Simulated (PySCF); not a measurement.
PySCF input (BP86/6-31G* (5d)):

```python
from pyscf import gto, dft

mol = gto.M(
    atom='''
    C    -2.11600500    1.43148400    0.54943600
    Si   -1.05138600    0.40861900   -0.58678500
    C    -1.61241200   -1.37964800   -0.60301400
    O     0.51642500    0.53598900   -0.08808300
    B     1.59762000   -0.20878300    0.31106900
    O     2.77899800    0.41058600    0.60641400
    O     1.58129300   -1.57168000    0.44503200
    H    -3.15681900    1.42456900    0.21683200
    H    -1.77737200    2.46895300    0.57215600
    H    -2.08501200    1.04383100    1.57027700
    H    -1.11403700    0.94583200   -1.96715400
    H    -1.58844300   -1.82300200    0.39630400
    H    -1.00703400   -1.99227900   -1.27584900
    H    -2.64445200   -1.44215500   -0.95686800
    H     2.72367600    1.36295400    0.48834700
    H     0.73756500   -1.97563400    0.23017200
    ''',
    basis='6-31g*',
    charge=0,
    spin=0,
    verbose=4,
)

mf = dft.RKS(mol, xc='bp86')
mf.grids.level = 3
mf.conv_tol = 1e-9
mf.max_cycle = 100
mf.max_memory = 1500
mf.kernel()
if not mf.converged:
    mf = mf.newton()
    mf.kernel(mf.make_rdm1())
mf.dip_moment()
```

From the output:

```
SCF conv_tol = 1e-09
SCF conv_tol_grad = None
SCF max_cycles = 100
direct_scf = True
direct_scf_tol = 1e-13
XC library pyscf.dft.libxc version 7.1.2
    S. Lehtola, C. Steigemann, M. J. T. Oliveira, and M. A. L. Marques,  SoftwareX 7, 1–5 (2018)
XC functionals = bp86
    A. D. Becke,  Phys. Rev. A 38, 3098 (1988)
    J. P. Perdew,  Phys. Rev. B 33, 8822 (1986)
    J. P. Perdew,  Phys. Rev. B 34, 7406–7406 (1986)
radial grids:
    Treutler-Ahlrichs [JCP 102, 346 (1995); DOI:10.1063/1.469408] (M4) radial grids

becke partition: Becke, JCP 88, 2547 (1988); DOI:10.1063/1.454033
pruning grids: <function nwchem_prune>
grids dens level: 3
symmetrized grids: False
atomic radii adjust function: <function treutler_atomic_radii_adjust>
small_rho_cutoff = 0
Set gradient conv threshold to 3.16228e-05
Initial guess from minao.
tot grids = 191984
init E= -622.296155291443
  HOMO = -0.350514125364461  LUMO = -0.0374422606425254  gap/eV = 8.51912
cycle= 1 E= -621.490838081308  delta_E= 0.805  |g|= 1.32  |ddm|= 3.61
  HOMO = -0.0689861448928664  LUMO = 0.0638931766367263  gap/eV = 3.61583
cycle= 2 E= -620.810611950805  delta_E= 0.68  |g|= 2.25  |ddm|= 2.72
  HOMO = -0.250676825725197  LUMO = 0.0238717525928336  gap/eV = 7.47085
cycle= 3 E= -621.83110710558  delta_E= -1.02  |g|= 0.19  |ddm|=  1.9
  HOMO = -0.253637835071593  LUMO = 0.0219165820954998  gap/eV = 7.49822
cycle= 4 E= -621.837923136608  delta_E= -0.00682  |g|= 0.0894  |ddm|= 0.226
  HOMO = -0.25106223154649  LUMO = 0.0217383588747593  gap/eV = 7.42328
cycle= 5 E= -621.839552823262  delta_E= -0.00163  |g|= 0.0346  |ddm|= 0.0873
  HOMO = -0.252799616253248  LUMO = 0.0226343288273334  gap/eV = 7.49494
cycle= 6 E= -621.839783396763  delta_E= -0.000231  |g|= 0.00746  |ddm|= 0.0284
  HOMO = -0.252673729273821  LUMO = 0.0225984346029913  gap/eV = 7.49054
cycle= 7 E= -621.839796381493  delta_E= -1.3e-05  |g|= 0.00153  |ddm|= 0.00877
  HOMO = -0.252921413492904  LUMO = 0.0225596151746994  gap/eV = 7.49622
cycle= 8 E= -621.839796920416  delta_E= -5.39e-07  |g|= 0.000524  |ddm|= 0.00168
  HOMO = -0.252902565510131  LUMO = 0.0225505133010628  gap/eV = 7.49546
cycle= 9 E= -621.839796965689  delta_E= -4.53e-08  |g|= 0.000237  |ddm|= 0.000482
  HOMO = -0.252912871478571  LUMO = 0.0225494065092469  gap/eV = 7.49571
cycle= 10 E= -621.839796976459  delta_E= -1.08e-08  |g|= 3.6e-05  |ddm|= 0.000182
  HOMO = -0.252915776853653  LUMO = 0.022547327687457  gap/eV = 7.49573
cycle= 11 E= -621.839796976655  delta_E= -1.96e-10  |g|= 2.18e-05  |ddm|= 5.31e-05
  HOMO = -0.252914343286192  LUMO = 0.0225476823055319  gap/eV = 7.49570
Extra cycle  E= -621.839796976523  delta_E= 1.32e-10  |g|= 3.16e-05  |ddm|= 4.91e-05
converged SCF energy = -621.839796976523
Dipole moment(X, Y, Z, Debye): -3.11828,  0.71785, -0.39497
```

The geometry given is a B3LYP-D3(BJ)/def2-TZVP minimum.
